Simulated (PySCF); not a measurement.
**Worked example: oscillator strength and radiative lifetime**

Al(H)(Cl)2(HOMe) (CH5AlCl2O), SMILES CO.[Cl][AlH][Cl] (of its parts, which are bonded in the computed structure), neutral, multiplicity 1.

The structure is a stationary point at B3LYP-D3(BJ)/def2-SVP. The structure was generated by enumeration; whether it is a known compound was not checked.

TDDFT-M06-2X/def2-SVPD in PySCF puts the first singlet state with f over 0.02 at 7.51 eV (vertical), with the transition dipole (-0.090, 0.170, -0.341) in atomic units.

### Question
Find the oscillator strength, the wavelength and the radiative lifetime that this transition would have in vacuum if emission retraced absorption.

### Answer

|μ|² = 0.1533 au, so |μ| = 1.00 D. ΔE = 7.51/27.211 = 0.2760 hartree. f = (2/3) ΔE |μ|² = 0.028 (the program prints 0.028).
λ = 1239.84/7.51 = 165 nm; ν = 60572 cm⁻¹.
Einstein's coefficient A = 0.6670 ν² f s⁻¹ (ν in cm⁻¹) = 6.9e7 s⁻¹, so τ = 1/A = 14 ns. This state is S1. The figure is the radiative limit of this one transition; relaxation, internal conversion, crossing to triplets and a medium change what is measured.
